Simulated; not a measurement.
All-electron atom: Ca XIV in [He] 2s2 2p3 (the NIST ground configuration).

Calculated with a radial shooting solver on a logarithmic mesh with Libxc functionals: scalar-relativistic Kohn-Sham, exchange-only LDA, spin-polarised, spherical densities, finite nucleus; open shells are filled with parallel spins first; Fermi nuclear charge, rms radius 3.4776 fm.

Energy parts (hartree):
part                   energy
total              -568.45642
kinetic             573.44747
electron-nucleus  -1221.36402
Hartree             100.64163
exchange            -21.18150

Orbitals (lengths in bohr, moments of r in powers of bohr; <r^-3> diverges for s and p1/2; r(max) is where P^2 peaks; r(90%) holds 90 % of the orbital's charge):
[
 {"orbital": "1s up", "occ.": "1", "eigenvalue (hartree)": "-164.0884", "r(max)": "0.05037", "<1/r>": "19.72", "r(90%)": "0.137", "<r^-3>": "-"},
 {"orbital": "1s down", "occ.": "1", "eigenvalue (hartree)": "-163.6083", "r(max)": "0.05031", "<1/r>": "19.76", "r(90%)": "0.137", "<r^-3>": "-"},
 {"orbital": "2s up", "occ.": "1", "eigenvalue (hartree)": "-30.94294", "r(max)": "0.2873", "<1/r>": "4.378", "r(90%)": "0.521", "<r^-3>": "-"},
 {"orbital": "2s down", "occ.": "1", "eigenvalue (hartree)": "-30.13715", "r(max)": "0.2892", "<1/r>": "4.319", "r(90%)": "0.527", "<r^-3>": "-"},
 {"orbital": "2p up", "occ.": "3", "eigenvalue (hartree)": "-28.69950", "r(max)": "0.2305", "<1/r>": "4.295", "r(90%)": "0.480", "<r^-3>": "226.8"},
 {"orbital": "2p down", "occ.": "0", "eigenvalue (hartree)": "-27.75113", "r(max)": "0.2328", "<1/r>": "4.249", "r(90%)": "0.488", "<r^-3>": "222.0"},
 {"orbital": "3s up", "occ.": "0", "eigenvalue (hartree)": "-11.86608", "r(max)": "0.7865", "<1/r>": "1.758", "r(90%)": "1.21", "<r^-3>": "-"},
 {"orbital": "3s down", "occ.": "0", "eigenvalue (hartree)": "-11.67077", "r(max)": "0.7974", "<1/r>": "1.732", "r(90%)": "1.23", "<r^-3>": "-"},
 {"orbital": "3p up", "occ.": "0", "eigenvalue (hartree)": "-11.18077", "r(max)": "0.7590", "<1/r>": "1.716", "r(90%)": "1.20", "<r^-3>": "54.56"},
 {"orbital": "3p down", "occ.": "0", "eigenvalue (hartree)": "-10.96353", "r(max)": "0.7728", "<1/r>": "1.691", "r(90%)": "1.22", "<r^-3>": "53.23"}
]

The highest occupied level is 2p up at -780.95 eV. Spin moment in Bohr magnetons: 3.

Time and hardware: the calculation behind this needed 0.09 s of wall time on one thread (processor not recorded).
